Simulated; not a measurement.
Reaction (hydrogenolysis of the Si–N bond): `N[SiH2][CH2][GaH2]` + H₂ → `[SiH3][CH2][GaH2]` + NH₃

Computed with an electronic-structure code on PBE0-D4/def2-TZVP structures; ΔE is electronic, products minus reactants. CCSD(T)/CBS adds triple-zeta CCSD(T) − MP2 to the extrapolated MP2 energy (def2 sets, frozen cores). This one scheme is used for every species. DFT in def2-TZVPP. B3LYP here is the variant with VWN-RPA as its local correlation; programs differ in this. HSE06 is defined as in plane-wave codes. For Ga outer-core shells are correlated without core-valence functions, which leaves a few kJ/mol of doubt a bond. Scalar relativity is left out up to krypton. Each species was taken in one conformer, which may not be the lowest.

`N[SiH2][CH2][GaH2]`:

Z-matrix (Å, degrees):
```
Si
C 1 1.859
N 1 1.723 2 110.8
H 1 1.497 2 107.3 3 126.0
H 1 1.490 2 111.7 3 -117.5
Ga 2 1.966 1 113.5 3 170.1
H 2 1.095 1 108.3 3 -69.4
H 2 1.094 1 108.2 3 48.7
H 3 1.008 1 119.7 2 56.3
H 3 1.008 1 119.1 2 -162.4
H 6 1.572 2 120.3 1 88.7
H 6 1.571 2 119.6 1 -91.4
```

H₂:

Z-matrix (Å, degrees):
```
H
H 1 0.746
```

`[SiH3][CH2][GaH2]`:

```xyz
10

Si   -0.612   -1.300   -0.095
C     0.390    0.061    0.699
Ga    0.507    1.676   -0.417
H    -0.692   -2.514    0.763
H    -0.009   -1.697   -1.398
H    -2.001   -0.835   -0.364
H     1.397   -0.323    0.888
H    -0.075    0.313    1.656
H    -0.580    2.801   -0.274
H     1.675    1.820   -1.458
```

NH₃:

Z-matrix (Å, degrees):
```
N
H 1 1.013
H 1 1.013 2 107.1
H 1 1.013 2 107.1 3 -114.5
```

```csv
level,ΔE (kJ/mol),difference from CCSD(T)/CBS
LDA (SPW92),28.1,-0.4
PBE-D4,24.6,-3.9
BLYP-D4,28.5,0.0
r2SCAN-D4,30.1,1.6
B97M-V,24.7,-3.8
PBE0-D4,24.1,-4.4
B3LYP-D4,27.5,-1.0
r2SCANh-D4,29.5,1.0
r2SCAN0-D4,28.7,0.2
HSE06-D4,24.0,-4.5
BHLYP-D4,26.9,-1.6
CAM-B3LYP-D4,27.5,-1.0
ωB97X-V,26.3,-2.2
ωB97M-V,28.9,0.4
B2PLYP,25.3,-3.2
PBE-QIDH,26.2,-2.3
PBE,20.1,-8.4
BLYP,19.1,-9.4
r2SCAN,28.8,0.3
PBE0,20.2,-8.3
B3LYP,20.3,-8.2
r2SCANh,28.1,-0.4
r2SCAN0,27.2,-1.3
BHLYP,21.3,-7.2
CAM-B3LYP,23.5,-5.0
LC-ωPBE,23.4,-5.1
RPA@PBE/def2-TZVPP,22.9,-5.6
HF/def2-SVP,5.5,-23.0
MP2/def2-SVP,20.9,-7.6
CCSD/def2-SVP,11.3,-17.2
CCSD(T)/def2-SVP,13.1,-15.4
HF/def2-TZVPP,15.4,-13.1
MP2/def2-TZVPP,33.2,4.7
SCS-MP2/def2-TZVPP,28.6,0.1
CCSD/def2-TZVPP,23.1,-5.4
HF/def2-QZVPP,15.9,-12.6
MP2/def2-QZVPP,34.9,6.4
SCS-MP2/def2-QZVPP,30.3,1.8
HF/CBS(def2),16.0,-12.5
CCSD/CBS(def2),25.8,-2.7
CCSD(T)/CBS,28.5,0
```

Largest T1 diagnostic among the species: 0.012.

The D4 term adds +7.2 kJ/mol with B3LYP and +3.9 kJ/mol with PBE0; it sums over pairs of atoms, weighted by their polarisabilities, and B3LYP, whose exchange is more repulsive, gets the larger term. In def2-TZVPP, CCSD(T) changes the Hartree–Fock value by +10.4 kJ/mol (the triples alone add +2.7 kJ/mol) and MP2 changes it by +17.8 kJ/mol. Leaving LDA and LC-ωPBE aside and taking each functional with its dispersion term where it has one, the values spread over 6.1 kJ/mol, from HSE06-D4 to r2SCAN-D4. LDA lies +8.0 kJ/mol from PBE without D4.

CCSD(T)/CBS has its own doubt, a few kJ/mol and more with outer-core shells, so smaller differences from it don't rank the levels.

Wall-clock times of runs on species here (2 to 12 atoms): BLYP-D4/def2-TZVPP single point (4 runs), 0.1 to 3.2 s each; BHLYP-D4/def2-TZVPP single point (4 runs), 0.1 to 4.6 s each; r2SCAN-D4/def2-TZVPP single point (4 runs), 0.2 to 8 s each; wB97X-V/def2-TZVPP single point (4 runs), 0.15 to 13 s each; wB97M-V/def2-TZVPP single point (4 runs), 0.15 to 19 s each; PBE0-D4/def2-TZVP vibrational analysis (4 runs), 0.15 s to 3.2 min each. They ran on 2 to 4 threads of various AMD EPYC and Arm Neoverse processors (where recorded). Some hosts were shared, so the times are rough. The program was a development build.
